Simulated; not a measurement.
The darmstadtium ion Ds12+ is in [Hg] 5f14 6p4. Method: scalar-relativistic Kohn-Sham, PBEsol, spin-polarised, spherical densities, finite nucleus; Fermi nuclear charge, rms radius of each element as measured or else 0.836 A^(1/3) + 0.57 fm; computed with a radial shooting solver on a logarithmic mesh with Libxc functionals. Open shells are filled with parallel spins first. One electron is removed from 6s, 5f, 6p, 5d in turn, with full relaxation. Which removal costs least, and what does each cost?

Answer. 6p 240.15 eV; 5f 259.35 eV; 6s 314.82 eV; 5d 449.61 eV. The 6p electron leaves first.

Timing: 5 timed runs behind this took 0.34 to 0.39 s of wall time each (median 0.34 s), on one thread (processor not recorded).
